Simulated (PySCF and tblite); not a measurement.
The numbers below are computed, except where a source is named.
C4H8O2S, numbered as in [CH3:1][O:2]/[CH:3]=[CH:4]\[S@:5]([CH3:6])=[O:7].

Level: B3LYP-D3(BJ)/def2-SVP (IEF-PCM, methanol)//GFN2-xTB, thermal terms from GFN2-xTB, symmetry numbers and mirror pairs counted. Conformers within 2.5 kcal/mol (GFN2-xTB free energy) were kept, 6 at most. GIAO shieldings: WP04/pcSseg-1 (IEF-PCM, methanol). Shifts are against TMS (¹H), TMS (¹³C) at the same level. Programs: PySCF with density fitting and tblite.

Q: List the conformer-averaged shifts at 298.15 K.

A: ¹H: 6.57 (H3, 1H), 5.39 (H4, 1H), 3.89 (H1, 3H), 2.62 (H6, 3H) ppm. ¹³C: 158.3 (C3), 128.5 (C4), 63.4 (C1), 50.3 (C6) ppm.

Q: How do the conformers differ?

A: Torsions listed: C1–O2–C3–C4, C3–C4–S5–O7.
| conformer | shape | weight % |
| --- | --- | --- |
| 1 | -174°, 174° | 91.0 |
| 2 | 167°, -40° | 4.6 |
| 3 | -6°, 146° | 4.4 |

| signal | 1 | 2 | 3 | average |
| --- | --- | --- | --- | --- |
| H1 | 3.88 | 4.02 | 3.80 | 3.89 |
| H3 | 6.55 | 7.01 | 6.62 | 6.57 |
| H4 | 5.39 | 5.48 | 5.46 | 5.39 |
| H6 | 2.61 | 2.78 | 2.63 | 2.62 |
| C1 | 63.3 | 63.8 | 64.9 | 63.4 |
| C3 | 158.0 | 164.9 | 155.8 | 158.3 |
| C4 | 128.9 | 122.1 | 126.9 | 128.5 |
| C6 | 50.2 | 47.2 | 53.6 | 50.3 |

Q: Which signal moves most, for its nucleus, between 250 and 350 K through the change of populations alone?

A: C4: 128.7 ppm at 250 K, 128.5 ppm at 298.15 K, 128.3 ppm at 350 K.

The minima are those of GFN2-xTB; planar forms about aryl–S or allylic bonds may be saddles in DFT. Shifts are unscaled: against experiment ¹³C can be off by 15 ppm or more and ¹H by 0.8 ppm.


Conformer gaps in def2-SVP on xTB geometries can be 2 kcal/mol too large for S=O, P=O and other polar bonds.

The calculation behind this (15 atoms in its input) took 73 s (wall time) on one thread of Arm Neoverse V2. The host was shared, so the time is rough.
